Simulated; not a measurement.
Species: Es3+. Configuration: [Rn] 5f10 (the NIST ground configuration). Calculated with a radial shooting solver on a logarithmic mesh with Libxc functionals: scalar-relativistic Kohn-Sham, SCAN, spin-polarised, spherical densities, finite nucleus; open shells are filled with parallel spins first (spin-orbit coupling, left out, can overturn this in heavy ions); meta-GGA in the generalised Kohn-Sham scheme; Fermi nuclear charge, rms radius 5.85 fm (estimated from 0.836 A^(1/3) + 0.57 fm).

Local quantities along the radius. ELF = 1/(1 + alpha^2) is the electron localisation function; alpha = (tau - tau_W)/tau_unif compares the Pauli kinetic energy density with that of the uniform gas (summed over spins); s = |grad rho|/(2 (3 pi^2)^(1/3) rho^(4/3)) is the reduced gradient; -r V(r) is the screened charge that the Kohn-Sham potential of spin up presents (atomic units). tau is taken from the large components.

| r (bohr) | ELF | alpha | s | -r V(r) |
|---|---|---|---|---|
| 0.000684 | 1.000 | 0.01647 | 1.141 | 98.57 |
| 0.0009123 | 1.000 | 0.01893 | 0.9878 | 98.40 |
| 0.001227 | 0.999 | 0.02256 | 0.8669 | 98.16 |
| 0.001636 | 0.999 | 0.02784 | 0.7806 | 97.86 |
| 0.0022 | 0.999 | 0.03640 | 0.7206 | 97.45 |
| 0.002934 | 0.997 | 0.05036 | 0.6876 | 96.92 |
| 0.003944 | 0.994 | 0.07643 | 0.6785 | 96.21 |
| 0.005261 | 0.984 | 0.1267 | 0.6932 | 95.31 |
| 0.007073 | 0.946 | 0.2396 | 0.7281 | 94.14 |
| 0.009433 | 0.806 | 0.4903 | 0.7600 | 92.75 |
| 0.01268 | 0.501 | 0.9972 | 0.7166 | 90.57 |
| 0.01692 | 0.336 | 1.406 | 0.5168 | 88.30 |
| 0.02274 | 0.463 | 1.078 | 0.3080 | 85.17 |
| 0.03033 | 0.696 | 0.6606 | 0.3015 | 81.86 |
| 0.04078 | 0.729 | 0.6097 | 0.4136 | 77.48 |
| 0.05439 | 0.484 | 1.032 | 0.4710 | 72.11 |
| 0.07313 | 0.369 | 1.308 | 0.2685 | 66.18 |
| 0.09754 | 0.638 | 0.7525 | 0.2223 | 59.85 |
| 0.1311 | 0.642 | 0.7466 | 0.4032 | 52.24 |
| 0.1749 | 0.323 | 1.449 | 0.3428 | 44.56 |
| 0.2352 | 0.586 | 0.8399 | 0.1651 | 36.90 |
| 0.3136 | 0.692 | 0.6669 | 0.3949 | 29.48 |
| 0.4217 | 0.331 | 1.422 | 0.5180 | 22.54 |
| 0.5624 | 0.503 | 0.9945 | 0.2514 | 16.76 |
| 0.7562 | 0.610 | 0.7994 | 0.4141 | 12.04 |
| 1.009 | 0.440 | 1.129 | 0.4996 | 8.273 |
| 1.356 | 0.516 | 0.9686 | 0.5651 | 5.870 |
| 1.808 | 0.518 | 0.9653 | 0.9283 | 4.552 |
| 2.431 | 0.221 | 1.875 | 1.951 | 3.598 |
| 3.243 | 0.018 | 7.473 | 5.052 | 3.372 |
| 4.36 | 0.000 | 70.58 | 18.00 | 3.134 |

On this mesh the ELF has minima near r = 0.017, 0.063, 0.17, 0.49, 1.0 bohr, which separate the shells, and maxima near 0.035 (0.75), 0.11 (0.70), 0.27 (0.71), 0.65 (0.64), 1.6 (0.55).

The calculation behind this took 0.42 s (wall time) on one thread (processor not recorded).
